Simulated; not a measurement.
`F[C](F)(F)[Ge]([Cl])([Cl])[Cl]` + `OB(O)[TeH]` → `OB(O)[Te]C(F)(F)F` + `[Cl][GeH]([Cl])[Cl]`  (substitution at a C–Ge bond)

Isolated molecules relaxed with PBE0-D4/def2-TZVP; ΔE leaves out vibrations. CBS: MP2 limit from def2 TZ/QZ plus the TZ coupled-cluster correction, frozen cores. Functionals use def2-TZVPP. def2 core potentials past Kr. For Ge, Te outer-core shells are correlated without core-valence functions, which leaves a few kJ/mol of doubt a bond. Scalar relativity is left out up to krypton. One conformer a species, not always the lowest.

(1) Is it downhill or uphill in electronic energy at CCSD(T)/CBS, and by how much? (Estimate.)

(2) What do these levels give: r2SCAN-D4, PBE0-D4, B2PLYP, PBE, r2SCAN, PBE0, SCS-MP2/def2-TZVPP, CCSD/def2-TZVPP, CCSD(T)/def2-TZVPP, HF/def2-QZVPP, MP2/def2-QZVPP, SCS-MP2/def2-QZVPP? (An estimate is asked.)

Largest T1 diagnostic among the species: 0.013.

Results:

(1) The program gave: Downhill: ΔE = -0.09 eV.

(2) The calculation gave: r2SCAN-D4 -0.04, PBE0-D4 -0.03, B2PLYP -0.06, PBE -0.06, r2SCAN -0.04, PBE0 -0.05, SCS-MP2/def2-TZVPP -0.03, CCSD/def2-TZVPP 0.00, CCSD(T)/def2-TZVPP -0.01, HF/def2-QZVPP -0.04, MP2/def2-QZVPP -0.07, SCS-MP2/def2-QZVPP -0.07 eV.

Wall-clock times of runs on species here: PBE0-D4/def2-TZVP vibrational analysis (3 runs), 92 s to 2.7 min each. They ran on 2 threads of AMD EPYC 7R13 (where recorded), plus one NVIDIA H100 GPU for one of the runs. Some shared hosts and GPUs; development build.
